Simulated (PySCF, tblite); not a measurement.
Isomers of C2H9ClFSi3 (doublet state). Computed values, GFN2-xTB/tblite, gas phase, harmonic and unscaled. Against measured fundamentals such values can be off by several per cent, at times by over 20. Modes of hydrogen on silicon can be 10 to 20 % off. One conformer each. Open shells enter through the occupations alone, without spin polarisation, and single modes of such species can be off by tens of per cent.

Electronic energies: B3LYP/pcH-1 single points on the GFN2-xTB geometries (PySCF, gas phase).

| SMILES | electronic energy, lowest = 0 (kcal/mol) |
| --- | --- |
| C[C@H](F)[SiH2][Si]([SiH3])Cl | 0.0 |
| C[C@@H](F)[SiH2][Si@H]([SiH2])Cl | 4.7 |
| C[C@@H](F)[SiH][Si@H]([SiH3])Cl | 4.4 |

Task: How do GFN2-xTB zero-point energies change the relative energies?

Result: 
```csv
SMILES,ZPE (kcal/mol),of it from modes above 1550 cm⁻¹,electronic (kcal/mol),"with ZPE, lowest = 0 (kcal/mol)",lowest mode (cm⁻¹),rings
C[C@H](F)[SiH2][Si]([SiH3])Cl,61.7,32.8,0.0,0.0,25,0
C[C@@H](F)[SiH][Si@H]([SiH3])Cl,61.4,32.8,4.4,4.0,30,0
C[C@@H](F)[SiH2][Si@H]([SiH2])Cl,61.3,32.8,4.7,4.2,24,0
```

The zero-point energies span 0.4 kcal/mol, from `C[C@@H](F)[SiH2][Si@H]([SiH2])Cl` to `C[C@H](F)[SiH2][Si]([SiH3])Cl`. The order is unchanged.

Task: And how do the electronic energies of GFN2-xTB itself compare?

Result: `C[C@H](F)[SiH2][Si]([SiH3])Cl` 0.0; `C[C@@H](F)[SiH][Si@H]([SiH3])Cl` 7.0; `C[C@@H](F)[SiH2][Si@H]([SiH2])Cl` 8.7 kcal/mol, lowest = 0. Against the energies above, taken from the same isomer `C[C@H](F)[SiH2][Si]([SiH3])Cl`, the largest difference is 4.0 kcal/mol.

Wall-clock times with 16 atoms in the input: PySCF (3 runs), 2.2 to 4.4 min each. They ran on one thread of Arm Neoverse V2 or Intel Xeon at 2.5 GHz. The hosts were shared with other jobs.
